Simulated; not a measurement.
Values are calculated unless marked as measured or tabulated.
All-electron atom: neutral plutonium in [Rn] 5f6 7s1 7f1 (not the ground configuration). Code: a radial shooting solver on a logarithmic mesh with Libxc functionals. Model: Dirac Kohn-Sham, LDA (Slater exchange, Perdew-Wang correlation), spin-unpolarised, spherical densities, finite nucleus; open shells are shared between the two j in proportion to 2j + 1; Fermi nuclear charge, rms radius 5.8948 fm.

Spin-orbit splittings of the eigenvalues, e(l+1/2) - e(l-1/2), with zeta = 2 splitting/(2l+1) and mean radii in bohr:

shell  occ.  splitting (eV)  zeta (eV)  <r> j=l-1/2  <r> j=l+1/2
2p        6            4256       2838      0.04414      0.05464
3p        6           986.1      657.4       0.1337       0.1526
3d       10           197.9      79.16       0.1313       0.1369
4p        6           260.1      173.4       0.3071       0.3443
4d       10           47.55      19.02       0.3400       0.3510
4f       14           12.63      3.607       0.3380       0.3434
5p        6           63.59      42.40       0.6635       0.7436
5d       10           9.447      3.779       0.8281       0.8566
5f        6               ?          ?        1.389        1.448
6p        6           9.962      6.641        1.592        1.851
7f        1        0.001003  0.0002867        28.40        28.32

Estimate the 5f splitting.

Answer. 1.024 eV (zeta = 0.2925 eV).

Timing: the calculation behind this took 0.26 s on one thread (processor not recorded).
